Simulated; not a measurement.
Species: H3O4S, SMILES `O=S(O)(O)=[OH+]` with one electron removed (charge 2, multiplicity 2).

### Question
Give a relaxed geometry from PBE0-D3(BJ)/def2-TZVP.

### Answer
Several could match; the one computed here: the end point of this relaxation, one of several conformers (outside a Z-matrix the atoms follow the SMILES, hydrogens last).
Z-matrix (Å, degrees):
```
S
O 1 1.4736
H 2 0.9961 1 124.51
O 1 1.4757 2 107.64 3 -17.83
H 4 0.9960 1 123.75 2 -176.69
O 1 1.4916 2 116.00 3 103.38
H 6 0.9983 1 123.24 2 50.93
O 1 1.5143 2 106.69 3 -143.92
```
